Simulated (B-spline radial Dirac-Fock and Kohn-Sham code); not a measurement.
# Md: input and output of one calculation

ΔSCF core binding energies without Breit or QED terms, calculated with a radial B-spline solver.

Input (task.json):

```json
{"items": [{"Z": 101, "q": 0, "cfg": [[1, 0, 2], [2, 0, 2], [2, 1, 6], [3, 0, 2], [3, 1, 6], [3, 2, 10], [4, 0, 2], [4, 1, 6], [4, 2, 10], [4, 3, 14], [5, 0, 2], [5, 1, 6], [5, 2, 10], [5, 3, 13], [6, 0, 2], [6, 1, 6], [7, 0, 2]], "A": 258, "rrms": 5.8921, "do": "settings", "holes": ["K", "L3", "M5"],
  "settings": [{"rel": "dirac", "method": "hf", "nuc": "fermi", "radius_factor": 1.0, "rmax": 45.0, "h": 0.3, "order": 8, "points": 10, "c_factor": 1.0, "maxit": 60, "damp": 0.2, "ndamp": 3, "tol": 1e-08}]}]}
```

Command: `python xray2_run.py task.json out`

Ground-state iterations:

```
iter   energy (Ha)        error
   1   -35789.14500740  5.25e+00
   2   -35765.50327949  6.59e-01
   3   -35779.44687670  8.07e-01
   4   -35719.96589650  1.12e+00
   5   -35750.90819279  1.61e+00
   6   -35783.23585618  7.09e-01
   7   -35792.06245869  1.82e-01
   8   -35792.83485465  5.51e-02
   9   -35792.93569595  1.56e-02
  10   -35792.94978796  2.80e-03
  11   -35792.95026735  9.06e-04
  12   -35792.95033441  3.64e-04
  13   -35792.95033748  2.33e-05
  14   -35792.95033752  7.39e-06
  15   -35792.95033753  8.63e-07
```

The ground state converged in 15 iterations, with total energy -35792.95034 Ha, virial ratio 1.77201 and highest orbital energy -5.62 eV. ΔSCF binding energies: K (1s) 146553.6 eV, L3 (2p3/2) 21439.4 eV, M5 (3d5/2) 4631.0 eV.
